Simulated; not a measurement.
## Nudged elastic band run: GaH$_{4}$NO

Input file:

```yaml
crystal:
  periodic: [false, false, false]
  atoms:
    - { symbol: Ga, position_ang: [0.108947, -0.275821, 0.300993] }
    - { symbol: H, position_ang: [0.030845, -0.701623, 1.797331] }
    - { symbol: O, position_ang: [1.653598, 0.002328, -0.57256] }
    - { symbol: H, position_ang: [2.444227, -0.139302, -0.038972] }
    - { symbol: "N", position_ang: [-1.32947, -0.006002, -0.76399] }
    - { symbol: H, position_ang: [-2.293607, -0.106027, -0.468605] }
    - { symbol: H, position_ang: [-1.252341, 0.274547, -1.735697] }
basis:
  gaussian: { orbitals: def2-SVP }
hamiltonian:
  xc: b3lyp
  dispersion: d4
neb:
  order_check: false
  images: 5
  f_tol: 0.05
  max_iterations: 60
  final_atoms:
    - { symbol: Ga, position_ang: [-0.63348497, 1.02605727, 0.84348675] }
    - { symbol: H, position_ang: [1.66997265, -0.83681201, 0.93235064] }
    - { symbol: O, position_ang: [1.3992456, -0.21467256, 0.24197411] }
    - { symbol: H, position_ang: [0.65469847, -0.65631951, -0.24497952] }
    - { symbol: "N", position_ang: [-1.03125286, -0.07391983, -0.73640389] }
    - { symbol: H, position_ang: [-1.9759226, -0.44368758, -0.85968004] }
    - { symbol: H, position_ang: [-0.72105729, 0.24745421, -1.65824806] }
  initial_path:
    images:
      - { positions_ang: [[0.108947, -0.275821, 0.300993], [0.030845, -0.701623, 1.797331], [1.653598, 0.002328, -0.57256], [2.444227, -0.139302, -0.038972], [-1.32947, -0.006002, -0.76399], [-2.293607, -0.106027, -0.468605], [-1.252341, 0.274547, -1.735697]] }
      - { positions_ang: [[0.07002203, -0.19005395, 0.20528216], [0.37154041, -0.50672852, 1.67400896], [1.75127828, 0.01039629, -0.25329613], [2.39207779, -0.39011089, 0.02046275], [-1.44246257, -0.00037793, -0.83237182], [-2.29684739, -0.35001027, -0.63324538], [-1.48340954, 0.47498527, -1.66234053]] }
      - { positions_ang: [[0.03109706, -0.10428691, 0.10957132], [0.71223581, -0.31183403, 1.55068692], [1.84895857, 0.01846458, 0.06596774], [2.33992857, -0.64091979, 0.07989749], [-1.55545515, 0.00524614, -0.90075364], [-2.30008779, -0.59399354, -0.79788576], [-1.71447807, 0.67542354, -1.58898406]] }
      - { positions_ang: [[-0.00782791, -0.01851986, 0.01386048], [1.05293122, -0.11693955, 1.42736487], [1.94663885, 0.02653287, 0.38523161], [2.28777936, -0.89172868, 0.13933224], [-1.66844772, 0.01087021, -0.96913547], [-2.30332818, -0.83797681, -0.96252615], [-1.94554661, 0.87586182, -1.51562759]] }
      - { positions_ang: [[-0.21638027, 0.32967252, 0.29040257], [1.25861169, -0.35689704, 1.26236013], [1.76417443, -0.05386894, 0.33747911], [1.74341906, -0.81325896, 0.01122832], [-1.45604944, -0.01739314, -0.89155827], [-2.19419299, -0.70654706, -0.92824411], [-1.5373835, 0.66639261, -1.56316775]] }
      - { positions_ang: [[-0.42493262, 0.67786489, 0.56694466], [1.46429217, -0.59685452, 1.09735539], [1.58171002, -0.13427075, 0.28972661], [1.19905877, -0.73478923, -0.1168756], [-1.24365115, -0.04565648, -0.81398108], [-2.08505779, -0.57511732, -0.89396208], [-1.12922039, 0.45692341, -1.6107079]] }
      - { positions_ang: [[-0.63348497, 1.02605727, 0.84348675], [1.66997265, -0.83681201, 0.93235064], [1.3992456, -0.21467256, 0.24197411], [0.65469847, -0.65631951, -0.24497952], [-1.03125286, -0.07391983, -0.73640389], [-1.9759226, -0.44368758, -0.85968004], [-0.72105729, 0.24745421, -1.65824806]] }
```

Command:

```bash
$ dft run input.yaml --threads 1 --pin off --max-ram 2048MiB --backend cpu --events-out ev --progress --plain --runs-dir out
```

Output, in part (warnings, iteration lines, the closing report on the highest movable image, with atoms numbered from 0):

```
NEB end point (image 0): max|allowed force component| = 2.684e-2 eV/Å (the criterion of neb.relax_end_points is 1.000e-2)
NEB end point (image 6): max|allowed force component| = 1.358e-2 eV/Å (the criterion of neb.relax_end_points is 1.000e-2)
NEB iter   1: max|band force component| = 1.152e1 eV/Å  barrier→ = 3.6425 eV  barrier← = 3.1400 eV  Δτ_max = 0.1988 Å  (188 SCF iters)
NEB iter   2: max|band force component| = 1.989e0 eV/Å  barrier→ = 3.0490 eV  barrier← = 2.5464 eV  Δτ_max = 0.1963 Å  (153 SCF iters)
NEB iter   3: max|band force component| = 1.221e0 eV/Å  barrier→ = 2.4404 eV  barrier← = 1.9379 eV  Δτ_max = 0.2000 Å  (147 SCF iters)
NEB iter   4: max|band force component| = 1.015e0 eV/Å  barrier→ = 1.8784 eV  barrier← = 1.3758 eV  Δτ_max = 0.2000 Å  (148 SCF iters)
NEB iter   5: max|band force component| = 2.003e0 eV/Å  barrier→ = 2.1835 eV  barrier← = 1.6810 eV  Δτ_max = 0.0998 Å  (149 SCF iters)
NEB iter   6: max|band force component| = 7.475e-1 eV/Å  barrier→ = 2.1786 eV  barrier← = 1.6761 eV  Δτ_max = 0.1995 Å  (147 SCF iters)
NEB iter   7: max|band force component| = 1.199e0 eV/Å  barrier→ = 2.1332 eV  barrier← = 1.6307 eV  CI = image 2  Δτ_max = 0.1846 Å  (140 SCF iters)
NEB iter   8: max|band force component| = 1.807e0 eV/Å  barrier→ = 2.2964 eV  barrier← = 1.7939 eV  CI = image 2  Δτ_max = 0.0998 Å  (140 SCF iters)
NEB iter   9: max|band force component| = 1.247e0 eV/Å  barrier→ = 2.4588 eV  barrier← = 1.9563 eV  CI = image 2  Δτ_max = 0.2000 Å  (143 SCF iters)
NEB iter  10: max|band force component| = 4.360e-1 eV/Å  barrier→ = 2.4176 eV  barrier← = 1.9151 eV  CI = image 2  Δτ_max = 0.0969 Å  (142 SCF iters)
NEB iter  11: max|band force component| = 4.224e-1 eV/Å  barrier→ = 2.3966 eV  barrier← = 1.8941 eV  CI = image 2  Δτ_max = 0.0482 Å  (139 SCF iters)
NEB iter  12: max|band force component| = 1.628e-1 eV/Å  barrier→ = 2.4027 eV  barrier← = 1.9002 eV  CI = image 2  Δτ_max = 0.0172 Å  (128 SCF iters)
NEB iter  13: max|band force component| = 4.544e-2 eV/Å  barrier→ = 2.4005 eV  barrier← = 1.8980 eV  CI = image 2  Δτ_max = 0.0000 Å  (269 SCF iters)
Total energy: -55970.98875597 eV, -2056.8958982830 hartree
Atom 0 at    -0.343555    -0.218954     0.629593 Å, force     0.040998     0.008972     0.028943 eV/Å
Atom 1 at     1.042549    -0.403008     1.455677 Å, force    -0.029809     0.002116    -0.032324 eV/Å
Atom 2 at     1.556401     0.185443     0.173116 Å, force    -0.035361    -0.031756     0.000198 eV/Å
Atom 3 at     2.034307    -0.457514    -0.381100 Å, force     0.011882     0.017771     0.007289 eV/Å
Atom 4 at    -1.411482    -0.167177    -0.852463 Å, force     0.022248     0.016386    -0.004007 eV/Å
Atom 5 at    -2.425726    -0.216085    -0.821960 Å, force     0.001455    -0.004393     0.004812 eV/Å
Atom 6 at    -1.090297     0.325395    -1.684364 Å, force    -0.011412    -0.009096    -0.004910 eV/Å
Dipole moment:    -0.240250    -0.142226    -0.277509 e Å
```

It converged. Neighbouring images differ by up to 1.9 eV, so the band resolves the path poorly. A vibrational analysis at the climbing image gives one clearly imaginary mode, 1284i cm⁻¹: a first-order saddle point. The orbitals stay closed-shell, which can raise the energy where a bond breaks towards radicals; this wasn't checked here.

Final band (atoms are numbered from 1 in the order of the input):

```csv
image,path coordinate (Å),energy (eV),Ga1–H2 (Å),Ga1–O3 (Å),H2–O3 (Å)
0,0.00,0.00,1.56,1.80,2.96
1,0.92,0.53,1.54,1.81,2.52
2,1.85,2.40,1.62,2.00,1.50
3,2.59,0.76,2.26,2.40,0.98
4,3.33,0.59,2.81,2.45,0.97
5,4.08,0.54,2.93,2.45,0.97
6,4.82,0.50,2.96,2.46,0.97
```

Time of the run: 3.4 min on 1 thread of Intel(R) Xeon(R) Platinum 8488C (Sapphire Rapids), on a shared host, peak memory 0.17 GiB.
